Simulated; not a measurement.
Values are calculated unless marked as measured or tabulated.
Dispersion coefficients C6 (hartree bohr^6) between ground-configuration atoms and ions, from the Casimir-Polder integral (3/pi) of alpha_A(iw) alpha_B(iw). Level of theory: scalar-relativistic Kohn-Sham, LB94 model potential, spin-polarised, spherical densities, finite nucleus; open shells are filled with parallel spins first (spin-orbit coupling, left out, can overturn this in heavy ions); Fermi nuclear charge, rms radius of each element as measured or else 0.836 A^(1/3) + 0.57 fm (a radial shooting solver on a logarithmic mesh with Libxc functionals). Response by self-consistent Sternheimer equations with the Hartree and adiabatic LDA kernel, the relativistic mass of each level held fixed and spin-orbit coupling left out. For heavy and open-shell atoms this level of theory can miss by tens of per cent.

| C6 | Fr+ | Ca3+ | S | Sm+ | P+ | Sg3+ | As+ |
|---|---|---|---|---|---|---|---|
| Fr+ | 203.5 |  |  |  |  |  |  |
| Ca3+ | 36.09 | 7.000 |  |  |  |  |  |
| S | 163.1 | 27.14 | 136.4 |  |  |  |  |
| Sm+ | 284.0 | 45.19 | 247.2 | 508.8 |  |  |  |
| P+ | 119.9 | 19.96 | 100.1 | 180.6 | 73.51 |  |  |
| Sg3+ | 114.6 | 21.49 | 88.47 | 152.5 | 65.04 | 67.21 |  |
| As+ | 134.8 | 22.87 | 111.4 | 200.0 | 81.78 | 74.08 | 91.30 |

Static polarisabilities (bohr^3): Fr+ ([Rn]) 19.90, Ca3+ ([Ne] 3s2 3p5) 2.580, S ([Ne] 3s2 3p4) 19.94, Sm+ ([Xe] 4f6 6s1) 61.41, P+ ([Ne] 3s2 3p2) 14.34, Sg3+ ([Rn] 5f14 6d3) 9.953, As+ ([Ar] 3d10 4s2 4p2) 15.55. The combination rule 2 Ca Cb / ((alpha_b/alpha_a) Ca + (alpha_a/alpha_b) Cb) gives 163.3 for S-Fr+, against 163.1 from the integral.

Run times: 7 timed runs behind this took 0.48 to 2.5 s of wall time each (median 0.91 s), on one thread (processor not recorded).
